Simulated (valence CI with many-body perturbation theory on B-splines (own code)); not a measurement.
**Ra⁵⁶⁺: electric-dipole lines**

Method: valence CI with perturbative core correlation (CI+MBPT): four valence electrons over a frozen Dirac-Fock core [Ar] 3d10, a basis of 11 s, 11 p, 10 d, 8 f, 5 g, 2 h functions for each j, with the one-electron correlation potential Σ1, the two-electron term Σ2, the three-electron term Σ3, Breit, model QED; selected CI, second order for the rest, scaled by the run's own slope (own B-spline code, finite nucleus).

The last digits are not significant, and no measured levels were compared; by estimate large intervals hold to a few tenths of a per cent, small ones and those within an open d or f shell to about a per cent. Among the levels kept, up to 450 cm⁻¹ of a level comes from second order outside the variational space, and about a tenth of that is noise between levels of different J, which matters for small intervals.

Lines 51 to 100 of 586 in falling wavelength, among levels below 85.639 Ry, chosen from the strongest by gf and those to the six lowest levels. Wavelengths and rates use the calculated energies. Electric multipoles are in the length gauge, E1 and E2 with the static RPA response of the core. Weak lines are less certain than strong ones. Lines between different terms over intervals too small for the method are left out, as are lines whose strength nearly cancels. Where a level lies close to another of its J and parity, the split of strength between their lines is uncertain. The highest levels of a list are the least certain.

Levels are named by their leading jj configuration (3d3/2^4 stands for four electrons in 3d with j = 3/2), which in mixed levels can hold well under half, so a name can repeat and another be missing. Letters in brackets count levels of one name in rising energy.

```csv
λ vac (nm),Upper,Lower,A (s⁻¹),S (a.u.)
8.622,(4s 4p1/2 4p3/2 4f5/2) J=3 [d],(4s^2 4p3/2 4f5/2) J=4,4.01e+10,8.89e-02
8.578,(4s 4p1/2 4p3/2 4f7/2) J=5 [c],(4s^2 4p3/2 4f7/2) J=5,3.17e+10,1.09e-01
8.539,(4s 4p1/2 4p3/2 4d5/2) J=4 [b],(4s^2 4p3/2 4d5/2) J=4,1.70e+10,4.71e-02
8.529,(4p1/2^2 4p3/2 4d5/2) J=2,(4s 4p1/2 4p3/2 4d5/2) J=3 [b],3.31e+10,5.07e-02
8.512,(4s 4p1/2 4p3/2 4d5/2) J=2 [d],(4s^2 4p3/2 4d5/2) J=3,4.19e+10,6.37e-02
8.511,(4s 4p1/2 4p3/2 4f7/2) J=4 [d],(4s^2 4p3/2 4f7/2) J=5,4.10e+10,1.12e-01
8.483,(4p1/2^2 4p3/2 4d5/2) J=3,(4s 4p1/2 4p3/2 4d5/2) J=4 [c],3.78e+10,7.96e-02
8.397,(4s 4p1/2 4p3/2 4f7/2) J=3 [c],(4s^2 4p3/2 4f7/2) J=4,3.53e+10,7.21e-02
8.387,(4s 4p1/2^2 4p3/2) J=1,(4s^2 4p1/2 4p3/2) J=2,6.68e+10,5.84e-02
8.283,(4p1/2 4p3/2^3) J=1,(4s 4p3/2^3) J=2,6.62e+10,5.57e-02
8.244,(4s 4p1/2 4p3/2^2) J=2 [b],(4s^2 4p3/2^2) J=2,3.89e+10,5.38e-02
8.209,(4p1/2^2 4p3/2 4d5/2) J=2,(4s 4p1/2 4p3/2 4d5/2) J=3 [a],4.53e+10,6.18e-02
8.186,(4s 4p1/2 4p3/2 4d5/2) J=3 [c],(4s^2 4p3/2 4d5/2) J=4,4.09e+10,7.76e-02
8.115,(4p1/2^2 4p3/2^2) J=2,(4s 4p1/2 4p3/2^2) J=3,8.65e+10,1.14e-01
8.089,(4s 4p1/2^2 4p3/2) J=1,(4s^2 4p1/2 4p3/2) J=1,1.88e+10,1.47e-02
8.085,(4s 4p1/2 4p3/2 4d5/2) J=4 [c],(4s^2 4p3/2 4d5/2) J=4,1.92e+10,4.52e-02
8.080,(4p1/2^2 4p3/2 4d5/2) J=4,(4s 4p1/2 4p3/2 4d5/2) J=5,8.60e+10,2.02e-01
8.035,(4s 4p1/2 4p3/2 4d3/2) J=2 [d],(4s^2 4p3/2 4d3/2) J=3,4.92e+10,6.29e-02
8.035,(4p1/2^2 4p3/2 4d5/2) J=3,(4s 4p1/2 4p3/2 4d5/2) J=4 [b],4.12e+10,7.38e-02
7.960,(4p1/2^2 4p3/2 4d3/2) J=3,(4s 4p1/2 4p3/2 4d3/2) J=4,9.73e+10,1.70e-01
7.894,(4p1/2^2 4p3/2 4d3/2) J=2,(4s 4p1/2 4p3/2 4d3/2) J=3 [a],6.72e+10,8.15e-02
7.441,(4p1/2^2 4p3/2 4d5/2) J=4,(4s 4p1/2 4p3/2 4d5/2) J=4 [a],3.44e+10,6.29e-02
6.659,(4s 4p1/2^2 4d3/2) J=1,(4s 4p1/2^2 4p3/2) J=1,3.90e+10,1.71e-02
6.486,(4s 4p1/2^2 4d3/2) J=2,(4s 4p1/2^2 4p3/2) J=1,4.56e+09,3.07e-03
6.268,(4s^2 4p1/2 4d3/2) J=2,(4s^2 4p1/2 4p3/2) J=2,3.10e+10,1.88e-02
6.246,(4s 4p1/2 4d3/2 4d5/2) J=4 [b],(4s 4p1/2 4p3/2 4d5/2) J=4 [b],3.46e+10,3.74e-02
6.100,(4s^2 4p1/2 4d3/2) J=2,(4s^2 4p1/2 4p3/2) J=1,2.26e+09,1.26e-03
6.053,(4s 4p1/2^2 4d3/2) J=1,(4s 4p1/2^2 4p3/2) J=2,1.18e+10,3.88e-03
6.014,(4s 4p1/2^2 4d5/2) J=2,(4s^2 4p1/2 4d3/2) J=2,1.92e+09,1.03e-03
5.909,(4s 4p1/2^2 4d3/2) J=2,(4s 4p1/2^2 4p3/2) J=2,4.66e+10,2.37e-02
5.852,(4s 4p1/2 4d3/2 4d5/2) J=5,(4s 4p1/2 4p3/2 4d5/2) J=5,5.03e+10,5.47e-02
5.446,(4s^2 4p1/2 4d3/2) J=1,(4s^2 4p1/2 4p3/2) J=1,2.41e+10,5.75e-03
5.352,(4s 4p1/2 4p3/2 4f7/2) J=4 [b],(4s 4p1/2 4p3/2 4d5/2) J=4 [b],5.68e+10,3.87e-02
5.344,(4s^2 4p3/2 4f7/2) J=2,(4s^2 4p3/2 4d5/2) J=1,1.03e+11,3.88e-02
5.320,(4s 4p1/2 4p3/2 4f7/2) J=2 [a],(4s 4p1/2 4p3/2 4d5/2) J=1 [a],1.20e+11,4.45e-02
5.286,(4s 4p1/2 4p3/2 4f7/2) J=2 [b],(4s 4p1/2 4p3/2 4d5/2) J=1 [b],9.56e+10,3.48e-02
5.283,(4s 4p1/2 4p3/2 4f7/2) J=4 [b],(4s 4p1/2 4p3/2 4d5/2) J=3 [b],4.59e+10,3.01e-02
5.260,(4s 4p1/2^2 4f7/2) J=3,(4s 4p1/2^2 4d5/2) J=2,2.84e+11,1.43e-01
5.217,(4s 4p1/2 4p3/2 4f7/2) J=3 [b],(4s 4p1/2 4p3/2 4d5/2) J=2 [b],1.45e+11,7.13e-02
5.197,(4s 4p1/2 4p3/2 4f5/2) J=3 [b],(4s 4p1/2 4p3/2 4d5/2) J=2 [a],5.35e+10,2.59e-02
5.191,(4s^2 4p1/2 4f7/2) J=4,(4s^2 4p1/2 4d5/2) J=3,2.82e+11,1.75e-01
5.171,(4s 4p1/2 4p3/2 4f7/2) J=4 [c],(4s 4p1/2 4p3/2 4d5/2) J=4 [c],6.95e+10,4.27e-02
5.171,(4s^2 4p1/2 4f7/2) J=3,(4s^2 4p1/2 4d5/2) J=2,3.41e+11,1.63e-01
5.168,(4s 4p1/2 4p3/2 4f7/2) J=3 [a],(4s 4p1/2 4p3/2 4d5/2) J=2 [a],1.52e+11,7.23e-02
5.159,(4s 4p1/2 4p3/2 4f7/2) J=4 [b],(4s 4p1/2 4p3/2 4d5/2) J=3 [a],5.74e+10,3.50e-02
5.147,(4s 4p1/2 4p3/2 4f7/2) J=5 [c],(4s 4p1/2 4p3/2 4d5/2) J=4 [c],1.01e+11,7.50e-02
5.140,(4s 4p1/2 4p3/2 4f7/2) J=3 [b],(4s 4p1/2 4p3/2 4d5/2) J=3 [b],9.20e+10,4.31e-02
5.130,(4s 4p1/2^2 4f7/2) J=4,(4s 4p1/2^2 4d5/2) J=3,2.75e+11,1.65e-01
5.123,(4s^2 4p3/2 4f7/2) J=4,(4s^2 4p3/2 4d5/2) J=4,4.78e+10,2.85e-02
5.103,(4s^2 4p3/2 4f7/2) J=3,(4s^2 4p3/2 4d5/2) J=2,3.12e+11,1.43e-01
```

Cost: the calculation behind this needed 2.5 min of wall time on one thread of Arm Neoverse V1. The host was shared, so the time is rough.
